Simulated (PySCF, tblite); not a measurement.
Isomers of C4H4N2S, one GFN2-xTB conformer each. Single-point energies are computed at PBE0/pcSseg-1 (PySCF, gas phase, no added dispersion term), electronic only.

**Question.** Rank them by PBE0/pcSseg-1 energy, lowest first (kcal/mol).
A. `[CH2:1]=[CH:2][c:3]1[n:4][n:5][cH:6][s:7]1` with C1–C2–C3–N4 0°
B. `[CH2:1]=[CH:2][c:3]1[cH:4][n:5][n:6][s:7]1` with C1–C2–C3–C4 180°

**Answer.** A (0.0), B (7.3).

GFN2-xTB itself gives, in the same order: 0.0, 4.7. Both levels put the same isomer lowest.

**Question.** Which frontier levels, dipoles and rotational constants go with these structures?

**Answer.** 
```tsv
SMILES	HOMO (eV, PBE0/pcSseg-1)	LUMO (eV)	dipole (D)	A, B, C (MHz)
C=Cc1nncs1	-7.40	-1.91	2.93	5124, 1898, 1385
C=Cc1cnns1	-7.47	-2.23	4.09	5383, 1935, 1424
```

**Question.** What happens when harmonic zero-point energies from GFN2-xTB frequencies are added?

**Answer.** 
```json
{"SMILES": "C=Cc1nncs1", "ZPE (kcal/mol)": "46.4", "electronic (kcal/mol)": "0.0", "with ZPE (kcal/mol)": "0.0"}
{"SMILES": "C=Cc1cnns1", "ZPE (kcal/mol)": "46.3", "electronic (kcal/mol)": "7.3", "with ZPE (kcal/mol)": "7.3"}
```

The zero-point energies span 0.1 kcal/mol. The order is unchanged.

Wall-clock times with 11 atoms in the input, where recorded: PBE0/pcSseg-1 NMR shielding in PySCF (2 runs), 14 to 55 s each. They ran on one thread of Arm Neoverse V1 (where recorded). Some hosts were shared with other jobs.
